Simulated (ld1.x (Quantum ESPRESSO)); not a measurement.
## Configuration tests for manganese (Mn) (TM)

- Element: manganese
- Generator: ld1.x (Quantum ESPRESSO) 7.5
- Type: norm-conserving Troullier–Martins (Kleinman–Bylander form)
- Functional: LDA (PZ)
- Relativity: scalar-relativistic
- Frozen core: [Ar]
- Valence charge: 7
- Reference configuration: 3d5.5 4s1.5 4p0
- Partial waves: 4s (bound): rc 2.40 bohr; 4p (bound, empty): rc 3.70 bohr; 3d (bound): rc 1.65 bohr
- Local potential: all-electron potential smoothed inside 4.40 bohr (lloc = -2)
- Core correction: Bessel-smoothed model core, default radius (core density twice the valence density)

Energies are relative to the spin-unpolarised reference configuration 3d5.5 4s1.5 4p0; without spin polarisation the order of configurations can differ from experiment. Spin-polarised rows fill each open shell by Hund’s rule, majority spin first.

```tsv
valence configuration	charge	ΔE all-electron (eV)	error AE − PS (meV)
3d5 4s2 4p0	0	0.505	-75
3d5 4s1 4p0	+1	9.159	-50
3d5 4s0 4p0	+2	25.036	-187
3d6 4s1 4p0	0	0.107	-71
3d6 4s0 4p0	+1	7.529	-122
3d5 4s0 4p1	+1	13.975	-123
3d3 4s0 4p0	+4	108.887	-3508
3d5.5 4s1.5 4p0 (spin-polarised)	0	-4.108	+112
3d5 4s2 4p0 (spin-polarised)	0	-4.549	+73
```

Levels in the configuration 3d5 4s1 4p0:

| level | all-electron (eV) | pseudo (eV) |
| --- | --- | --- |
| 3d | -15.213 | -15.426 |
| 4s | -12.171 | -12.175 |

These tests converged, but a pseudo level misses the all-electron one widely, so the file describes the atom poorly there or has found another state: 3d3 4s0 4p0: empty 4s by 8.4 eV (a node warning on the way).

The calculation behind this needed 1.3 s (wall time) on one thread (processor not recorded).
